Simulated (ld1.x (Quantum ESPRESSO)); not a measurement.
## LDA (PZ) RRKJ dataset for Zn, fully relativistic all-electron reference.

ld1.x (Quantum ESPRESSO) 7.5 was run on this input:

```
&input
   title='Zn', zed=30., rel=2, dft='PZ', iswitch=3,
   config='[Ar] 3d10 4s2 4p0 4f-2', rel_dist='average',
   nld=7, rlderiv=3.40, eminld=-3.0, emaxld=5.0, deld=0.02
 /
 &inputp
   pseudotype=2, tm=.false., lloc=0,
   nlcc=.false.,
   file_pseudopw='Zn.UPF', file_wfcaegen='ae.wfc', file_wfcncgen='nc.wfc', file_beta='beta', file_chi='chi'
 /
4
4P  2  1   0.00   0.00  3.15  3.15  0.0
3D  3  2  10.00   0.00  0.85  0.85  0.0
4F  4  3  -2.00  -0.20  2.75  2.75  0.0
4S  1  0   2.00   0.00  1.60  1.60  0.0
 &test
   configts(1)='3d10 4s2 4p0'
 /
```

Command:

```bash
ld1.x < Zn.in > Zn.out
```

Resulting log (shortened: banner, matrices, multipoles, cross overlaps and the repeated all-electron block are left out):

```
[... start of the log left out ...]
     --------------------- Generating NC pseudopotential ---------------------

      Generating local pot.: lloc=0, matching radius rcloc =   1.6000

     Fully relativistic calculation: |psi|^2

     Wfc 4P LC norm =  0.99998435 SC norm =  0.00001558 missing  0.00000007

     Wfc 4P LC norm =  0.99998496 SC norm =  0.00001280 missing  0.00000224

     Wfc 3D LC norm =  0.99970385 SC norm =  0.00029614 missing  0.00000000

     Wfc 3D LC norm =  0.99970744 SC norm =  0.00029251 missing  0.00000005

      Wfc   4P  rcut= 3.154  Estimated cut-off energy=       17.49 Ry
      This function has    0 nodes for 0 < r <    3.154

      Wfc   4P  rcut= 3.154  Estimated cut-off energy=       17.47 Ry
      This function has    0 nodes for 0 < r <    3.154

      Wfc   3D  rcut= 0.860  Estimated cut-off energy=      314.44 Ry
      This function has    0 nodes for 0 < r <    0.860

      Wfc   3D  rcut= 0.860  Estimated cut-off energy=      314.37 Ry
      This function has    0 nodes for 0 < r <    0.860

      Wfc   4F  rcut= 2.784  Estimated cut-off energy=       35.68 Ry
      This function has    0 nodes for 0 < r <    2.784
           3         596        1201   5.1627676621137791E-002

 %%%%%%%%%%%%%%%%%%%%%%%%%%%%%%%%%%%%%%%%%%%%%%%%%%%%%%%%%%%%%%%%%%%%%%%%%%%%%%
     Error in routine compute_chi (1):
     n is too large
 %%%%%%%%%%%%%%%%%%%%%%%%%%%%%%%%%%%%%%%%%%%%%%%%%%%%%%%%%%%%%%%%%%%%%%%%%%%%%%

     stopping ...
```

The run stopped because near the origin the numerical χ = (ε − T − V_loc)φ did not join its small-r series within 0.05 bohr.

The run took about 0.1 s on one core of a shared server CPU.
